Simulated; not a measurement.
The zinc ion Zn+, 29 electrons, occupied as [Ar] 3d10 4s1.

All-electron calculation, Dirac Kohn-Sham, PBE, spin-unpolarised, spherical densities, point nucleus. Program: a radial shooting solver on a logarithmic mesh with Libxc functionals.

Energy parts (hartree):
part                       energy
total                 -1795.72074
kinetic                1829.09400
electron-nucleus      -4322.17351
Hartree                 768.72325
exchange-correlation    -71.36448

Orbitals (lengths in bohr, moments of r in powers of bohr; <r^-3> diverges for s and p1/2; r(90%) holds 90 % of the orbital's charge):
orbital  occ.  eigenvalue (hartree)  <r^-3>     <r^2>  r(90%)  small-component weight
1s1/2       2             -350.3272       -  0.003405  0.0899                1.17e-02
2s1/2       2             -42.90179       -   0.06030   0.350                2.24e-03
2p1/2       2             -37.82243       -   0.04716   0.321                2.22e-03
2p3/2       4             -36.94505   769.5   0.04869   0.326                2.19e-03
3s1/2       2              -5.10308       -    0.5366    1.02                4.98e-04
3p1/2       2              -3.49561       -    0.5899    1.09                4.48e-04
3p3/2       4              -3.38318   99.31    0.6082    1.11                4.38e-04
3d3/2       4              -0.73407   9.700     1.065    1.57                2.98e-04
3d5/2       6              -0.72087   9.435     1.085    1.58                2.94e-04
4s1/2       1              -0.51438       -     6.645    3.63                4.73e-05

The highest occupied level is 4s1/2 at -13.997 eV. The density falls to 0.001 e/bohr^3 at r = 3.63 bohr. Summed over all electrons, <r^2> = 22.52 bohr^2, which gives a Langevin (diamagnetic) susceptibility term of -17.8 x 10^-6 cm^3/mol.

Run time: the calculation behind this took 0.14 s of wall time on one thread (processor not recorded).
